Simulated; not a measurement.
`CC#CNC` and `CC#C[O][GeH3]` differ in one atom or group.

PBE0-D4/def2-TZVP geometries, multiplicity 1.

Scalar relativity is left out up to krypton.

| property | `CC#CNC` |
| --- | --- |
| HOMO energy (B3LYP/def2-TZVPP) / eV | -5.61 |
| HOMO–LUMO gap (B3LYP/def2-TZVPP) / eV | 6.29 |
| LUMO energy (PBE/def2-TZVPP) / eV | 0.17 |
| HOMO energy (PBE0/def2-TZVPP) / eV | -5.81 |
| LUMO energy (PBE0/def2-TZVPP) / eV | 1.03 |
| HOMO–LUMO gap (ωB97M-V/def2-TZVPP) / eV | 10.49 |

Problem. Give the same properties after the change, and the shifts. (Estimate.)

Solution. The calculation gave: 
```tsv
property	`CC#C[O][GeH3]`	shift
HOMO energy (B3LYP/def2-TZVPP) / eV	-6.23	-0.62
HOMO–LUMO gap (B3LYP/def2-TZVPP) / eV	5.66	-0.63
LUMO energy (PBE/def2-TZVPP) / eV	-1.22	-1.39
HOMO energy (PBE0/def2-TZVPP) / eV	-6.45	-0.64
LUMO energy (PBE0/def2-TZVPP) / eV	-0.31	-1.34
HOMO–LUMO gap (ωB97M-V/def2-TZVPP) / eV	10.21	-0.28
```

With PBE0 the HOMO falls by 0.64 eV and the LUMO falls by 1.34 eV, so the gap narrows by about 0.70 eV. PBE moves the HOMO by -0.61 eV and ωB97M-V by -0.67 eV.

B3LYP here is the variant with VWN-RPA as its local correlation; programs differ in this.

Positive LUMOs are unbound, so they and the gaps depend on the basis.

Wall-clock times of runs on species here (11 to 12 atoms): PBE0-D4/def2-TZVPP single point (2 runs), 1.9 to 3.3 s each; wB97M-V/def2-TZVPP single point (2 runs), 7.5 to 13 s each; PBE0-D4/def2-TZVP relaxation (2 runs), 26 to 42 s each. They ran on 4 threads of Arm Neoverse V1 or Arm Neoverse V2. The hosts were shared, so the times are rough. The program was a development build.
